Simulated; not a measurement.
Problem. The mean radii <r> (bohr) of the occupied orbitals of an atom or ion are listed with their occupations. Method: scalar-relativistic Kohn-Sham, PBE, spin-unpolarised, spherical densities, finite nucleus; Fermi nuclear charge, rms radius of each element as measured or else 0.836 A^(1/3) + 0.57 fm; computed with a radial shooting solver on a logarithmic mesh with Libxc functionals.

| orbital | occ. | <r> |
|---|---|---|
| 1s | 2 | 0.01219 |
| 2s | 2 | 0.05077 |
| 2p | 6 | 0.04821 |
| 3s | 2 | 0.1252 |
| 3p | 5 | 0.1284 |

Name the element and its charge.

Solution. Z = 99, einsteinium, charge +82: Es82+ in [Ne] 3s2 3p5. The 1s radius gives Z: for a bare nucleus <r> = (2 gamma + 1)/(2Z) with gamma = sqrt(1 - (Z/c)^2), 0.01203 bohr for Z = 99, and screening makes it slightly larger (0.01219 here). The occupations add up to 17, and the charge is Z minus that.

Cost: the calculation behind this took 0.08 s on one thread (processor not recorded).
